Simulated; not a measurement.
Program: an electronic-structure code.

input.yaml

```yaml
crystal:
  periodic: [false, false, false]
  atoms:
    - { symbol: Si, position_ang: [0.135818, 0.017698, 0.0035] }
    - { symbol: H, position_ang: [-0.448746, -0.084276, 1.367839] }
    - { symbol: H, position_ang: [1.57633, 0.349378, -0.006589] }
    - { symbol: O, position_ang: [-0.618095, 1.208706, -0.833002] }
    - { symbol: C, position_ang: [-2.021455, 1.382732, -0.818352] }
    - { symbol: H, position_ang: [-2.448031, 1.171115, 0.172033] }
    - { symbol: H, position_ang: [-2.239548, 2.422704, -1.075874] }
    - { symbol: H, position_ang: [-2.502177, 0.729925, -1.556207] }
    - { symbol: F, position_ang: [-0.061698, -1.417083, -0.694748] }
basis:
  gaussian: { orbitals: "6-31G*" }
hamiltonian:
  xc: pbe0
neb:
  order_check: false
  images: 7
  f_tol: 0.05
  max_iterations: 8
  max_displacement: 0.02
  optimiser: lbfgs
  final_atoms:
    - { symbol: Si, position_ang: [-0.08578652, -0.47384828, -1.82427624] }
    - { symbol: H, position_ang: [0.74269886, 0.24239175, 1.52079129] }
    - { symbol: H, position_ang: [1.08101137, 0.70116689, 2.00006952] }
    - { symbol: O, position_ang: [-1.12040726, 0.804719, -1.88170305] }
    - { symbol: C, position_ang: [-2.03658126, 1.29017634, -0.91337654] }
    - { symbol: H, position_ang: [-2.05220405, 0.65856539, -0.02047392] }
    - { symbol: H, position_ang: [-1.74883855, 2.30816833, -0.63307608] }
    - { symbol: H, position_ang: [-3.03587649, 1.31786674, -1.35850413] }
    - { symbol: F, position_ang: [-0.3716181, -1.06830715, -0.33085084] }
  initial_path: idpp
  relax_end_points: true
```

Launched with:

```bash
$ dft run input.yaml --threads 1 --pin off --max-ram 2048MiB --backend cpu --events-out ev --progress --plain --runs-dir out
```

Problem. Does this input run?

Solution. The input was rejected before any iteration.

```
Error: invalid value for `basis.gaussian`: such a run doesn't read neb.relax_end_points; remove what it names
```

Timing: the PBE0/6-31G* path search behind this (9 atoms in its input) lasted 0.03 s of wall time on one thread of Arm Neoverse V1. The host was shared with other jobs. The program was a development build.
